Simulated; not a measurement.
Task: All-electron atom: Bh12+ in [Rn] 5f7 6d2 (not the ground configuration). All-electron calculation, scalar-relativistic Kohn-Sham, SCAN, spin-polarised, spherical densities, finite nucleus; open shells are filled with parallel spins first (spin-orbit coupling, left out, can overturn this in heavy ions); meta-GGA in the generalised Kohn-Sham scheme; Fermi nuclear charge, rms radius 5.97 fm (estimated from 0.836 A^(1/3) + 0.57 fm). Program: a radial shooting solver on a logarithmic mesh with Libxc functionals. Some entries of the table are withheld. Estimate them.

orbital,occ.,eigenvalue (eV),r(max) (bohr)
1s down,1,-170276.4,0.005937
1s up,1,-170276.4,0.005937
2s up,1,-34143.78,0.03745
2s down,1,-34143.52,0.03745
2p up,3,-26512.80,0.03388
2p down,3,-26512.52,0.03388
3s up,1,-9233.485,0.1076
3s down,1,-9231.927,0.1076
3p up,3,-7177.253,0.1146
3p down,3,-7175.342,0.1146
3d up,5,-5799.702,0.09474
3d down,5,-5797.833,0.09473
4s up,1,-2752.356,0.2384
4s down,1,-2750.915,0.2385
4p up,3,-2083.401,0.2627
4p down,3,-2082.146,0.2628
4d up,5,-1556.081,0.2652
4d down,5,-1554.485,0.2653
4f up,7,-1050.411,0.2248
4f down,7,-1047.969,0.2250
5s up,1,-860.4706,0.4785
5s down,1,-852.8231,0.4775
5p up,3,-639.2315,0.5406
5p down,3,-630.4722,0.5390
5d up,5,-446.8320,0.5922
5d down,5,-438.1506,0.5908
6s up,1,(1),0.9328
6s down,1,(2),0.9328
5f up,7,-265.2926,0.6537
6p up,3,-239.0271,1.085
6p down,3,-235.1207,1.083
6d up,2,-176.9887,1.267

Result: 
(1) 6s up eigenvalue (eV): -307.1125
(2) 6s down eigenvalue (eV): -303.8766

The run behind this took 0.33 s on one thread (processor not recorded).
